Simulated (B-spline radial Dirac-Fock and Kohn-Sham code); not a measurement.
The computed values come from a radial B-spline solver: ΔSCF Dirac-Fock with Breit, self-energy and vacuum polarisation, finite nucleus, configuration average. Correlation energy is missing from these numbers.

**Question.** An atom or ion in its tabulated ground configuration has these computed binding energies (the last is its least bound level). Which is it?

```tsv
level	binding energy (eV)
2p3/2	24720.7
3s	10910.8
3d5/2	8186.0
4s	5182.2
4p1/2	4983.8
4p3/2	4503.8
4d	4189.0
```

**Answer.** Fm⁶³⁺: Z = 100 with 37 electrons, [Kr] 4d1.
